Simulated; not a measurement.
Reactions of CH7FO2Si2, SMILES `C[SiH](O)[SiH](O)F`.

Program: an electronic-structure code. Geometries: PBE0-D4/def2-TZVP. ΔE: electronic, gas phase. CCSD(T)/CBS is the MP2 limit (def2-TZVPP, def2-QZVPP) plus CCSD(T) − MP2 in def2-TZVPP, frozen cores. This one scheme is used for every species. DFT in def2-TZVPP. Elements past krypton have def2 core potentials. For Ga, I outer-core shells are correlated without core-valence functions, which leaves a few kJ/mol of doubt a bond. Scalar relativity is left out up to krypton. One conformer a species, not always the lowest.

| reaction | CCSD(T)/CBS(def2) (eV) |
| --- | --- |
| `C[Si@H](O)[Si@H](O)F` + `O[SiH](O)O[SiH](O)F` → `O[Si@H](F)[Si@H](O)F` + `C[SiH](O)O[SiH](O)O` | 0.15 |
| `C[Si@H](O)[Si@H](O)F` → `O[SiH2]C[SiH](O)F` | -0.51 |
| `C[Si@H](O)[Si@H](O)F` + `F[SiH2]NP` → `O[SiH](F)N[SiH2]F` + `C[SiH](O)P` | -1.49 |
| `C[Si@H](O)[Si@H](O)F` + `N[SiH2]I` → `O[SiH](F)[SiH2]I` + `C[SiH](N)O` | -0.24 |
| `C[Si@H](O)[Si@H](O)F` + `C=C[SiH](O)O` → `C=C[Si@@H](O)O[Si@@H](C)O` + `O[SiH2]F` | ? |
| `C[Si@H](O)[Si@H](O)F` + H₂ → `O[SiH2][SiH](O)F` + CH₄ | ? |
| `C[Si@H](O)[Si@H](O)F` + `CC[SiH2]O` → `CC[SiH](O)F` + `C[SiH](O)[SiH2]O` | ? |
| `C[Si@H](O)[Si@H](O)F` + HI → `C[SiH](O)I` + `O[SiH2]F` | -1.25 |
| `C[Si@H](O)[Si@H](O)F` → `CO[SiH](F)O[SiH3]` | -0.56 |
| `C[Si@H](O)[Si@H](O)F` + `C[O][GaH2]` → `CO[SiH](O)F` + `C[SiH](O)[GaH2]` | -0.74 |

Q: Fill in the missing values. (Best estimate.)

A: The calculation gave: `C[Si@H](O)[Si@H](O)F` + `C=C[SiH](O)O` → `C=C[Si@@H](O)O[Si@@H](C)O` + `O[SiH2]F`: -1.60 eV; `C[Si@H](O)[Si@H](O)F` + H₂ → `O[SiH2][SiH](O)F` + CH₄: -0.20 eV; `C[Si@H](O)[Si@H](O)F` + `CC[SiH2]O` → `CC[SiH](O)F` + `C[SiH](O)[SiH2]O`: -0.10 eV.

Largest T1 diagnostic: 0.015, for `C[O][GaH2]`.

Wall times of runs on species here (2 to 13 atoms): CCSD(T)/def2-QZVPP single point (3 runs), 0.15 to 4.8 s each on 2 threads; PBE0-D4/def2-TZVP vibrational analysis (17 runs), 0.15 s to 6.1 min each on 2 to 4 threads, plus one NVIDIA H100 GPU for one of the runs. They ran on various Arm Neoverse and Intel Xeon processors (where recorded). Some hosts and some GPUs were shared, and the program was a development build.
